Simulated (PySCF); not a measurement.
Compounds:

A. `FCOc1ccccc1`
B. `C1=C(C2CC2)OC(F)=C1`
C. SMILES N#C[C@@]1(F)CCC[SiH2][SiH2]1

Spectrum 1. 13C{1H} NMR (computed): δ 124.9 (C), 81.2 (C), 42.4 (CH2), 22.2 (CH2), 10.3 (CH2).

Spectrum 2. 13C{1H} NMR (computed): δ 166.2 (C), 151.1 (C), 112.8 (CH), 89.7 (CH), 13.5 (CH), 9.7 (CH2).

Spectrum 3. 13C{1H} NMR (computed): δ 164.6 (C), 135.2 (CH), 128.1 (CH), 120.8 (CH), 103.4 (CH2).

PySCF calculation with NMR shieldings at PBE0/pcSseg-1/GIAO and GFN2-xTB structure; relativity neglected, one computed conformer, equivalent nuclei averaged, no solvent.

δ = σ(ref) − σ, references computed at the same level: TMS for 13C (σref 186.93). Splittings of carbon signals by F and P are missing where no couplings were computed. Shifts are as computed. Against solution values, carbons near 30 ppm lie about +3 ppm off and those near 130 ppm about +5 ppm. Of 1211 compounds with measured shifts, 218 miss one by over three times the rms of a fit or turn the order of signals round; such compounds aren't used in these exercises.

**Question.** Which spectrum belongs to which compound?

**Answer.** 1–C, 2–B, 3–A.

- Spectrum 1 (C): 5 13C signals; δC 124.9 is a nitrile carbon; δC 81.2 is a fully substituted sp3 carbon bonded to F and Si, α to a nitrile.
- Spectrum 2 (B): 6 13C signals; δC 166.2 is an aromatic carbon bearing fluorine; δC 13.5 is a three-membered-ring carbon.
- Spectrum 3 (A): 5 13C signals; δC 164.6 is an aromatic carbon bearing oxygen; δC 135.2 is an aromatic CH.

Time and hardware: 3 timed runs behind this (PBE0/pcSseg-1 NMR shielding; inputs of 16 to 19 atoms) took 21 s to 2.2 min of wall time each, on one thread of Intel Xeon at 2.5 GHz (where recorded). Some hosts were shared with other jobs.
